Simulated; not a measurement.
The numbers below are computed, except where a source is named.
Fe+, 25 electrons, occupied as [Ar] 3d5 4s1 4d1 (not the ground configuration).

Level of theory: Dirac Kohn-Sham, HCTH/407, spin-unpolarised, spherical densities, point nucleus; open shells fill j = l - 1/2 first (a radial shooting solver on a logarithmic mesh with Libxc functionals).

Energy parts (hartree):
part                       energy
total                 -1272.26511
kinetic                1289.74037
electron-nucleus      -3028.06057
Hartree                 521.83649
exchange-correlation    -55.78139

Orbitals (lengths in bohr, moments of r in powers of bohr; r(90%) holds 90 % of the orbital's charge):
1s1/2: occ. 2; eigenvalue (hartree) -257.7605; r(90%) 0.104; <r> 0.05850; <1/r> 25.96; <r^4> 0.00005447
2s1/2: occ. 2; eigenvalue (hartree) -30.93784; r(90%) 0.413; <r> 0.2666; <1/r> 5.583; <r^4> 0.01232
2p1/2: occ. 2; eigenvalue (hartree) -26.81821; r(90%) 0.383; <r> 0.2332; <1/r> 5.530; <r^4> 0.009138
2p3/2: occ. 4; eigenvalue (hartree) -26.35908; r(90%) 0.387; <r> 0.2362; <1/r> 5.432; <r^4> 0.009542
3s1/2: occ. 2; eigenvalue (hartree) -4.20536; r(90%) 1.20; <r> 0.8038; <1/r> 1.764; <r^4> 0.8913
3p1/2: occ. 2; eigenvalue (hartree) -2.98915; r(90%) 1.29; <r> 0.8385; <1/r> 1.642; <r^4> 1.180
3p3/2: occ. 4; eigenvalue (hartree) -2.93112; r(90%) 1.30; <r> 0.8472; <1/r> 1.620; <r^4> 1.229
3d3/2: occ. 4; eigenvalue (hartree) -0.97879; r(90%) 1.69; <r> 0.9997; <1/r> 1.308; <r^4> 3.850
3d5/2: occ. 1; eigenvalue (hartree) -0.97229; r(90%) 1.70; <r> 1.004; <1/r> 1.302; <r^4> 3.912
4s1/2: occ. 1; eigenvalue (hartree) -0.61728; r(90%) 3.67; <r> 2.476; <1/r> 0.5304; <r^4> 76.64
4d3/2: occ. 1; eigenvalue (hartree) -0.16077; r(90%) 8.09; <r> 5.250; <1/r> 0.2448; <r^4> 1680
4d5/2: occ. 0; eigenvalue (hartree) -0.16053; r(90%) 8.10; <r> 5.259; <1/r> 0.2444; <r^4> 1691

The highest occupied level is 4d3/2 at -4.375 eV. The density falls to 0.001 e/bohr^3 at r = 4.53 bohr. Summed over all electrons, <r^2> = 52.39 bohr^2, which gives a Langevin (diamagnetic) susceptibility term of -41.5 x 10^-6 cm^3/mol.

Run time: the run behind this needed 0.12 s of wall time on one thread (processor not recorded).
